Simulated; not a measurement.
Reactions of C5H13In, SMILES `C[CH2][InH][CH](C)C`.

Isolated molecules relaxed with PBE0-D4/def2-TZVP; ΔE leaves out vibrations. CCSD(T)/CBS is the MP2 limit (def2-TZVPP, def2-QZVPP) plus CCSD(T) − MP2 in def2-TZVPP, frozen cores. This one scheme is used for every species. DFT in def2-TZVPP. Elements past krypton have def2 core potentials. For Cd, Ge, In outer-core shells are correlated without core-valence functions, which leaves a few kJ/mol of doubt a bond. Scalar relativity is left out up to krypton. One conformer a species, not always the lowest.

```tsv
reaction	ωB97M-V (kJ/mol)	MP2/CBS(def2) (kJ/mol)	CCSD(T)/CBS(def2) (kJ/mol)
`C[CH2][InH][CH](C)C` + CH₃SH → `CCCS` + `C[CH](C)[InH2]`	1	12	8
`C[CH2][InH][CH](C)C` + `[NH2][Cd][OH]` → `CC(C)[O][Cd][NH2]` + `C[CH2][InH2]`	22	51	38
`C[CH2][InH][CH](C)C` + `C[CH2][GeH]` → `C[CH2][Ge][CH2]C` + `C[CH](C)[InH2]`	-16	-14	-13
`C[CH2][InH][CH](C)C` + `[OH][In]([Cl])[Cl]` → `CC(C)[O][In]([Cl])[Cl]` + `C[CH2][InH2]`	21	43	32
```

Largest T1 diagnostic: 0.016, for `[NH2][Cd][OH]`.

Wall times of runs on species here: PBE0-D4/def2-TZVP vibrational analysis (8 runs), 7.5 s to 10 min each. They ran on 2 to 4 threads of various AMD EPYC and Intel Xeon processors (where recorded), plus one NVIDIA H100 GPU for 2 of the runs. Some shared hosts and GPUs; development build.
